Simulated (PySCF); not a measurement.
C4H7Cl, SMILES CC(C)=CCl.

Geometry: PBE0-D3(BJ)/def2-SVP.

Two levels are set side by side: TDA-PBE/def2-SVPD (PySCF) and TDA-LC-ωPBE/def2-SVPD (PySCF). Vertical, same geometry. The lowest singlet is HOMO→LUMO+1 90 % with PBE and HOMO→LUMO+2 50 %, HOMO→LUMO+8 20 %, HOMO→LUMO 10 % with the other functional; states are paired by order. Differences are taken from unrounded values.

```
quantity                               TDA-LC-ωPBE
-------------------------------------  -----------
lowest singlet excitation (eV)                7.05
lowest triplet excitation (TDA) (eV)          3.99
first bright state (f over 0.05) (eV)         7.31
its oscillator strength                       0.58
```

Q: What does TDA-PBE give, and how far is it from TDA-LC-ωPBE? (The exact figures need the calculation; the answer reports its results.)

A: 
| quantity | TDA-PBE | TDA-PBE minus TDA-LC-ωPBE |
|---|---|---|
| lowest singlet excitation (eV) | 5.73 | -1.32 |
| lowest triplet excitation (TDA) (eV) | 4.09 | 0.10 |
| first bright state (f over 0.05) (eV) | 6.51 | -0.80 |
| its oscillator strength | 0.40 | -0.18 |

A lower first singlet is the usual sign of a functional without exact exchange. Differences between two approximate levels are no errors against the true value.

Rough cost on one machine, each run with all the roots and properties that it gave: TDA-LC-ωPBE against TDA-PBE about 4 times.
